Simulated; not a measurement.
Reactions of BrCl2FHf, SMILES `[F][Hf]([Cl])([Cl])[Br]`.

Gas-phase electronic energies from the program, PBE0-D4/def2-TZVP geometries. CCSD(T)/CBS is the MP2 limit (def2-TZVPP, def2-QZVPP) plus CCSD(T) − MP2 in def2-TZVPP, frozen cores. This one scheme is used for every species. Elements past krypton have def2 core potentials. For Br, Hf outer-core shells are correlated without core-valence functions, which leaves a few kJ/mol of doubt a bond. Scalar relativity is left out up to krypton. One conformer a species, not always the lowest.

**Question.** Order these by ΔE at CCSD(T)/CBS, lowest first. (Estimate.)
A. `[F][Hf]([Cl])([Cl])[Br]` + HBr → `[Cl][Hf]([Cl])([Br])[Br]` + H–F
B. `[F][Hf]([Cl])([Cl])[Br]` + H–F → `[F][Hf]([F])([Cl])[Br]` + HCl
C. `[F][Hf]([Cl])([Cl])[Br]` + NH₃ → `[NH2][Hf]([F])([Cl])[Cl]` + HBr
D. `[F][Hf]([Cl])([Cl])[Br]` + `CC(C)N` → `CC(C)[NH][Hf]([F])([Cl])[Cl]` + HBr
E. `[F][Hf]([Cl])([Cl])[Br]` + HCl → `[F][Hf]([Cl])([Cl])[Cl]` + HBr
F. `[F][Hf]([Cl])([Cl])[Br]` + H₂O → `[OH][Hf]([F])([Cl])[Cl]` + HBr

**Answer.** B (-13.0 kJ/mol), E (+1.8 kJ/mol), A (+9.9 kJ/mol), F (+23.3 kJ/mol), D (+76.7 kJ/mol), C (+88.3 kJ/mol).

Largest T1 diagnostic: 0.015, for `[OH][Hf]([F])([Cl])[Cl]`.

Wall-clock times of runs on species here: PBE0-D4/def2-TZVP vibrational analysis (13 runs), 0.8 s to 2.4 min each. They ran on 2 to 4 threads of various AMD EPYC, Arm Neoverse and Intel Xeon processors (where recorded), plus one NVIDIA H100 GPU for one of the runs. Some shared hosts and GPUs; development build.
